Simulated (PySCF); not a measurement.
Field gradients from PBE0/pcSseg-1 densities (PySCF, non-relativistic) at GFN2-xTB geometries, isolated species, one conformer each; χzz is the principal value of largest magnitude, with Q(14N) = 0.02044 b, Q(35Cl) = −0.0817 b, Q(17O) = −0.0256 b. GFN2-xTB bond lengths can be off by several hundredths of an ångström, more for odd bonds, and the gradients follow them. These gradients aren't converged with respect to the basis.

(1) These 14N couplings (χzz in MHz, η) are listed in rising order: (-5.372, 0.34); (-4.768, 0.39); (-4.519, 0.07); (-4.274, 0.58). Assign them to: N10 (nitrile nitrogen) in `[CH2:1]=[N:2][Si@:3]([Cl:4])([C:5]#[C:6][CH3:7])[CH2:8][C:9]#[N:10]`; the silicon-bound nitrogen of `F[SiH2]N[C@@H]1CC[C@@H]1C(F)F`; the silicon-bound nitrogen of `CN(C)[SiH2]CC(F)=C(F)F`; the nitrogen bridging silicon atoms of `C=C(C)[C@]1(N([SiH3])[SiH3])C[SiH2]1`.

(2) These 35Cl couplings (χzz in MHz, η) are listed in rising order: (-73.94, 0.08); (-42.28, 0.07); (-37.31, 0.13). Assign them to: the silicon-bound chlorine of `C=N[Si@](Cl)(C#CC)CC#N`; the vinyl chlorine of `C=CO/C=C(\Cl)C(=C)[SiH2]C`; the silicon-bound chlorine of `CC1=C[Si@@H](Cl)OC1`.

(3) These 17O couplings (χzz in MHz, η) are listed in rising order: (-10.74, 0.37); (-10.12, 0.36); (-9.485, 0.23). Assign them to: the silyl ether oxygen of `CC1=CO[Si@@H](Cl)C1`; the ether oxygen of `C=CO/C=C(\Cl)C(=C)[SiH2]C`; the silyl ether oxygen of `C=C1CO[Si@@]1(C)Cl`.

Answers

(1) -5.372 MHz, η 0.34: the silicon-bound nitrogen of `CN(C)[SiH2]CC(F)=C(F)F`; -4.768 MHz, η 0.39: the silicon-bound nitrogen of `F[SiH2]N[C@@H]1CC[C@@H]1C(F)F`; -4.519 MHz, η 0.07: N10 (nitrile nitrogen) in `[CH2:1]=[N:2][Si@:3]([Cl:4])([C:5]#[C:6][CH3:7])[CH2:8][C:9]#[N:10]`; -4.274 MHz, η 0.58: the nitrogen bridging silicon atoms of `C=C(C)[C@]1(N([SiH3])[SiH3])C[SiH2]1`.

(2) -73.94 MHz, η 0.08: the vinyl chlorine of `C=CO/C=C(\Cl)C(=C)[SiH2]C`; -42.28 MHz, η 0.07: the silicon-bound chlorine of `C=N[Si@](Cl)(C#CC)CC#N`; -37.31 MHz, η 0.13: the silicon-bound chlorine of `CC1=C[Si@@H](Cl)OC1`.

(3) -10.74 MHz, η 0.37: the ether oxygen of `C=CO/C=C(\Cl)C(=C)[SiH2]C`; -10.12 MHz, η 0.36: the silyl ether oxygen of `C=C1CO[Si@@]1(C)Cl`; -9.485 MHz, η 0.23: the silyl ether oxygen of `CC1=CO[Si@@H](Cl)C1`.

All sites together:

```tsv
nucleus	site	Vzz (au)	η	χzz (MHz)
14N	N10 (nitrile nitrogen) in [CH2:1]=[N:2][Si@:3]([Cl:4])([C:5]#[C:6][CH3:7])[CH2:8][C:9]#[N:10]	-0.941	0.07	-4.519
14N	the silicon-bound nitrogen of F[SiH2]N[C@@H]1CC[C@@H]1C(F)F	-0.993	0.39	-4.768
14N	the silicon-bound nitrogen of CN(C)[SiH2]CC(F)=C(F)F	-1.118	0.34	-5.372
14N	the nitrogen bridging silicon atoms of C=C(C)[C@]1(N([SiH3])[SiH3])C[SiH2]1	-0.890	0.58	-4.274
35Cl	the silicon-bound chlorine of C=N[Si@](Cl)(C#CC)CC#N	2.202	0.07	-42.28
35Cl	the vinyl chlorine of C=CO/C=C(\Cl)C(=C)[SiH2]C	3.852	0.08	-73.94
35Cl	the silicon-bound chlorine of CC1=C[Si@@H](Cl)OC1	1.944	0.13	-37.31
17O	the silyl ether oxygen of CC1=CO[Si@@H](Cl)C1	1.577	0.23	-9.485
17O	the ether oxygen of C=CO/C=C(\Cl)C(=C)[SiH2]C	1.786	0.37	-10.74
17O	the silyl ether oxygen of C=C1CO[Si@@]1(C)Cl	1.682	0.36	-10.12
```

Time and hardware: 8 timed runs behind this (PBE0/pcSseg-1 NMR shielding; inputs of 14 to 24 atoms) took 22 s to 2.1 min of wall time each (median 87 s), on one thread of Arm Neoverse N1 or Arm Neoverse V1. The hosts were shared, so the times are rough.
